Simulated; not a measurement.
`[CH3][GeH2][C]#CF` + H₂ → `C#CF` + `[CH3][GeH3]` at 700 K and 1 bar (hydrogenolysis of a C–Ge bond).

Computed with an electronic-structure code on PBE0-D4/def2-TZVP structures; ΔE is electronic, products minus reactants. CCSD(T)/CBS is the MP2 limit (def2-TZVPP, def2-QZVPP) plus CCSD(T) − MP2 in def2-TZVPP, frozen cores. This one scheme is used for every species. For Ge outer-core shells are correlated without core-valence functions, which leaves a few kJ/mol of doubt a bond. Scalar relativity is left out up to krypton.

```tsv
species	CCSD(T)/CBS energy (Eh)	H − E (kJ/mol)	S (J/(mol·K))
`[CH3][GeH2][C]#CF`	-2292.97901	247.3	469.8
H₂	-1.17544	46.8	155.3
`C#CF`	-176.38388	89.3	279.4
`[CH3][GeH3]`	-2117.76728	208.6	348.2
```

H − E and S are ideal-gas, rigid-rotor, harmonic terms from PBE0-D4/def2-TZVP. For small species the MP2-based limit differs from directly extrapolated CCSD(T) by up to some mEh (0.8 for H₂); such offsets cancel only in part. 1 Eh = 2625.50 kJ/mol, R = 8.31446 J/(mol·K).

Problem. By hand: ΔE, ΔH, ΔS and ΔG.

Solution. ΔE = (-176.38388) + (-2117.76728) − (-2292.97901) − (-1.17544) = 0.00329 Eh = 8.6 kJ/mol. Δ(H − E) = 89.3 + 208.6 − 247.3 − 46.8 = 3.8, so ΔH = 12.4 kJ/mol. ΔS = 279.4 + 348.2 − 469.8 − 155.3 = 2.5 J/(mol·K). ΔG = 12.4 − 700 × (2.5)/1000 = 10.7 kJ/mol.

Problem. By hand: the equilibrium constant, and the temperature at which ΔG would vanish if ΔH and ΔS stayed fixed.

Solution. log₁₀ K = −ΔG/(RT ln 10) = -0.8. ΔG = 0 at ΔH/ΔS = 4960 K, far beyond where these terms or the molecules hold.

The number of gas molecules stays the same, so ΔS is small and ΔH decides. A doubt of 5 kJ/mol in ΔE shifts log₁₀ K by 0.4 here. These are equilibria of isolated gas molecules and say nothing of rates. Largest T1 diagnostic: 0.013 (customary marks: 0.02 for closed shells, 0.045 for open ones).

Wall times of runs on species here (2 to 10 atoms): PBE0-D4/def2-TZVPP single point (4 runs), 0.05 to 6.5 s each; PBE0-D4/def2-TZVP relaxation (4 runs), 0.15 to 13 s each; MP2/def2-QZVPP single point (2 runs), 13 to 18 s each; PBE0-D4/def2-TZVP vibrational analysis (4 runs), 0.15 to 84 s each. They ran on 2 to 4 threads of AMD EPYC 7R13 or Intel Xeon 6975P-C (where recorded). Some hosts were shared with other jobs. The program was a development build.
